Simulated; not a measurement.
# Reading a saddle point

A first-order saddle point of CH6BBrO, singlet, PBE0-D4/def2-TZVP, with one imaginary mode of 983i cm⁻¹:

```
10
angstrom
B -1.1057 0.1706 -0.5727
Br 0.6496 0.1507 -2.4076
H -1.7927 1.0116 -1.0511
H -1.4269 -0.9677 -0.4251
H 0.6252 0.7162 -0.8557
O -0.0155 0.6681 0.2436
C 0.6436 -0.2681 1.1044
H 1.4259 0.2692 1.6375
H -0.0801 -0.6706 1.8119
H 1.0765 -1.0800 0.5148
```

Computed with an electronic-structure code (basis: def2-TZVPP and def2-QZVPP); correlated methods freeze the cores. Filled d shells of the heavier atoms are correlated. The def2 sets are not built for correlating such inner shells, so the correlated values are less sure here. Extrapolation: Hartree–Fock as exp(−7.88 √X), correlation as X^−2.97.

Problem. Which contacts change along the imaginary mode, and what lies on either side? (Judge from chemistry; the calculation decides.)

Solution. By the calculation: The step is BH₂Br ([BH2][Br]) + CH₄O ([CH3][OH]) → CH₅BO ([BH2][O][CH3]) + HBr, with the molecules in contact on both sides. Shortening one way: B1–O6, Br2–H5; lengthening the same way: B1–Br2, H5–O6.
```json
{"pair": "B1–O6", "one side (Å)": "1.60", "saddle (Å)": "1.45", "other side (Å)": "1.35"}
{"pair": "Br2–H5", "one side (Å)": "2.86", "saddle (Å)": "1.65", "other side (Å)": "1.44"}
{"pair": "B1–Br2", "one side (Å)": "2.03", "saddle (Å)": "2.54", "other side (Å)": "4.25"}
{"pair": "H5–O6", "one side (Å)": "0.97", "saddle (Å)": "1.27", "other side (Å)": "1.87"}
```

Problem. Which side is lower, and how far does the saddle lie above each? (An estimate is asked for; the value comes from the calculation.)

Solution. Computed: The side with B1–Br2, H5–O6 short is lower by 1.08 kcal/mol; the saddle lies 20.02 kcal/mol above it and 18.94 kcal/mol above the other (CCSD(T) at an estimated basis limit (MP2 extrapolated from triple and quadruple zeta, plus CCSD(T) − MP2 in triple zeta); electronic energies).

The T1 diagnostic stays at or below 0.011.

The step is the kind of ligand exchange by which a precursor binds to a hydroxyl group, or is hydrolysed, in atomic layer deposition of oxides.

Labels in which every atom is bracketed show which atoms are joined, not bond orders.

For scale, one of the runs: CCSD(T)/def2-TZVPP, 225 basis functions (an equivalent command: `dft run in.yaml --threads 4`). Hardware: 4 CPU threads, shared host. Wall time 110 s; peak host memory 3.9 GiB.
